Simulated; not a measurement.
A set of 12 reactions (substitution), with CCSD(T)/CBS values in kJ/mol:

```json
{"reaction": "`CC1(Cl)C[SiH2]1` + `[OH][Mg][Cl]` → `C[O][Mg][Cl]` + `ClC1C[SiH2]1`", "ΔE": "73.2"}
{"reaction": "`CO[Si](F)(C#N)OC` + `O=CO` → `N#COC=O` + `CO[SiH](F)OC`", "ΔE": "170.5"}
{"reaction": "`S[SiH2]C1=CC1` + HI → `IC1=CC1` + `[SiH3]S`", "ΔE": "66.5"}
{"reaction": "`N=C[Si](O)(F)[SiH3]` + HCl → `N=CCl` + `O[SiH](F)[SiH3]`", "ΔE": "44.4"}
{"reaction": "`CB(C)OC=O` + `N[AsH]O` → `CN[AsH]O` + `CBOC=O`", "ΔE": "80.9"}
{"reaction": "`CBr` + `O[SiH](S)Cl` → `CO[SiH](S)Cl` + HBr", "ΔE": "42.0"}
{"reaction": "`C[CH2][Al]([SH])[O]C` + `CCC(C)C(=O)O` → `CCOC(=O)C(C)CC` + `C[O][AlH][SH]`", "ΔE": "61.0"}
{"reaction": "`C[SiH2][CH2][AlH][SH]` + `SS` → `C[SiH2]CSS` + `[AlH2][SH]`", "ΔE": "57.6"}
{"reaction": "`CCC#CCCC` + `C1NCS1` → `CN1CSC1` + `CC#CCCC`", "ΔE": "11.1"}
{"reaction": "`CBN[SiH3]` + `C=NC(=N)O` → `C=NC(=N)OC` + `BN[SiH3]`", "ΔE": "87.7"}
{"reaction": "`O=[CH][GeH3]` + `OCC1CO1` → `O=COCC1CO1` + GeH₄", "ΔE": "-66.7"}
{"reaction": "`CC(C)(C)I` + `CCCCO` → `CCCCOC(C)(C)C` + HI", "ΔE": "29.8"}
```

Calculated with an electronic-structure code (gas phase, PBE0-D4/def2-TZVP geometries, no zero-point term in ΔE). CCSD(T)/CBS is the MP2 limit (def2-TZVPP, def2-QZVPP) plus CCSD(T) − MP2 in def2-TZVPP, frozen cores. This one scheme is used for every species. Functionals use def2-TZVPP. B3LYP here is the variant with VWN-RPA as its local correlation; programs differ in this. def2 core potentials past Kr. For As, Br, Ge, I, Mg outer-core shells are correlated without core-valence functions, which leaves a few kJ/mol of doubt a bond. Scalar relativity is left out up to krypton. Each species was taken in one conformer, which may not be the lowest.

(1) Give the mean, mean absolute and largest difference (level minus CCSD(T)/CBS, kJ/mol) for: r2SCAN-D4, B3LYP-D4, ωB97M-V, B2PLYP, PBE, HF/def2-TZVPP, MP2/def2-TZVPP, SCS-MP2/def2-TZVPP, CCSD(T)/def2-TZVPP, HF/def2-QZVPP, MP2/def2-QZVPP, HF/CBS(def2), MP2/CBS(def2), CCSD/CBS(def2). (Best estimate.)

The largest T1 diagnostic in the set is 0.017, for `N#COC=O` (customary mark 0.02).

CCSD(T)/CBS is a level of theory with its own doubt, and the functionals carry their triple-zeta basis error, so these figures describe this set and don't rank the functionals.

Answers

(1) Computed: 
| level | mean | mean absolute | largest |
| --- | --- | --- | --- |
| r2SCAN-D4 | -3.6 | 5.6 | -12.9 |
| B3LYP-D4 | -5.4 | 5.5 | -11.7 |
| ωB97M-V | -2.2 | 3.9 | -14.3 |
| B2PLYP | -4.3 | 4.3 | -9.5 |
| PBE | -5.1 | 6.3 | -23.8 |
| HF/def2-TZVPP | -7.5 | 9.2 | -22.8 |
| MP2/def2-TZVPP | 0.3 | 2.7 | 6.8 |
| SCS-MP2/def2-TZVPP | -2.9 | 2.9 | -5.6 |
| CCSD(T)/def2-TZVPP | -2.4 | 2.6 | -9.3 |
| HF/def2-QZVPP | -7.7 | 9.3 | -23.9 |
| MP2/def2-QZVPP | 1.6 | 3.7 | 9.6 |
| HF/CBS(def2) | -7.7 | 9.3 | -24.0 |
| MP2/CBS(def2) | 2.7 | 4.5 | 13.3 |
| CCSD/CBS(def2) | 0.2 | 1.2 | -2.9 |

Wall-clock times of runs on species here (2 to 27 atoms): PBE0-D4/def2-TZVPP single point (47 runs), 0.2 to 24 s each on 2 to 5 threads, plus one NVIDIA H100 GPU for 11 of the runs; B97M-V/def2-TZVPP single point (37 runs), 0.7 to 21 s each on 2 to 5 threads, plus one NVIDIA H100 GPU for 7 of the runs; CCSD(T)/def2-QZVPP single point (8 runs), 0.95 s to 8 min each on 2 to 4 threads; PBE0-D4/def2-TZVP vibrational analysis (32 runs), 1.5 s to 5 min each on 2 to 4 threads, plus one NVIDIA H100 GPU for 3 of the runs. They ran on various AMD EPYC, Arm Neoverse and Intel Xeon processors (where recorded). Some hosts and some GPUs were shared with other jobs. The program was a development build.
